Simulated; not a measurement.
Reaction (ligand exchange at a Zn–C bond): `C=[C](C)[Zn][OH]` + CH₃SH → `C[S][Zn][OH]` + `C=CC`

Isolated molecules relaxed with PBE0-D4/def2-TZVP; ΔE leaves out vibrations. CCSD(T)/CBS is the MP2 limit (def2-TZVPP, def2-QZVPP) plus CCSD(T) − MP2 in def2-TZVPP, frozen cores. This one scheme is used for every species. Functionals use def2-TZVPP. Scalar relativity is left out up to krypton. One conformer a species, not always the lowest.

`C=[C](C)[Zn][OH]`:

```xyz
11

C     1.254   -0.501    0.911
C     0.120   -0.133    0.315
C    -1.209   -0.520    0.893
Zn    0.225    0.895   -1.300
O     0.338    1.942   -2.733
H     1.244   -1.088    1.831
H     2.237   -0.244    0.529
H    -1.813    0.362    1.130
H    -1.795   -1.114    0.186
H    -1.091   -1.105    1.812
H     0.492    1.507   -3.573
```

CH₃SH:

```xyz
6

C    -0.224   -0.409    0.155
S     0.736    0.598   -0.997
H     0.288   -0.522    1.110
H    -0.317   -1.392   -0.307
H    -1.222   -0.001    0.307
H     0.738    1.725   -0.269
```

`C[S][Zn][OH]`:

```xyz
8

C    -1.566   -0.378    0.358
S    -0.498    0.941    1.026
Zn    1.375    0.553    0.049
O     2.958    0.176   -0.661
H    -2.542   -0.242    0.825
H    -1.685   -0.295   -0.721
H    -1.196   -1.368    0.616
H     3.155    0.613   -1.492
```

`C=CC`:

Z-matrix (Å, degrees):
```
C
C 1 1.490
H 1 1.095 2 111.0
H 1 1.095 2 111.0 3 118.3
H 1 1.092 2 111.5 3 -120.8
C 2 1.325 1 125.1 3 120.8
H 2 1.088 1 116.2 3 -59.2
H 6 1.084 2 121.6 1 -180.0
H 6 1.086 2 121.4 1 0.0
```

| level | ΔE (kJ/mol) |
| --- | --- |
| B2PLYP | -93.2 |
| SCS-MP2/def2-QZVPP | -95.0 |
| HF/CBS(def2) | -115.5 |
| MP2/CBS(def2) | -97.0 |

What does CCSD(T)/CBS give? (Estimate.)

The program gave: -98.0 kJ/mol. The listed levels differ from it by 4.8, 3.0, -17.5, 1.0 kJ/mol.

Largest T1 diagnostic among the species: 0.015.

In def2-TZVPP, CCSD(T) changes the Hartree–Fock value by +25.1 kJ/mol (the triples alone add +3.0 kJ/mol) and MP2 changes it by +26.0 kJ/mol. From PBE to PBE0 (25 % exact exchange), in def2-TZVPP and without D4, ΔE moves by −5.6 kJ/mol.

CCSD(T)/CBS has its own doubt, a few kJ/mol, so smaller differences from it don't rank the levels.

Wall times of runs on species here (6 to 11 atoms): PBE0-D4/def2-TZVPP single point (4 runs), 0.35 to 3.2 s each on 2 to 4 threads; CCSD(T)/def2-TZVPP single point (2 runs), 1.4 to 11 s each on 2 to 4 threads; MP2/def2-QZVPP single point, 7.5 s on 2 threads; CCSD(T)/def2-QZVPP single point, 14 s on 4 threads; PBE0-D4/def2-TZVP relaxation (4 runs), 2.7 s to 2.3 min each on 2 to 4 threads; PBE0-D4/def2-TZVP vibrational analysis (3 runs), 7.5 s to 2.6 min each on 2 to 4 threads. They ran on various Arm Neoverse and Intel Xeon processors (where recorded). Some hosts were shared, so the times are rough. The program was a development build.
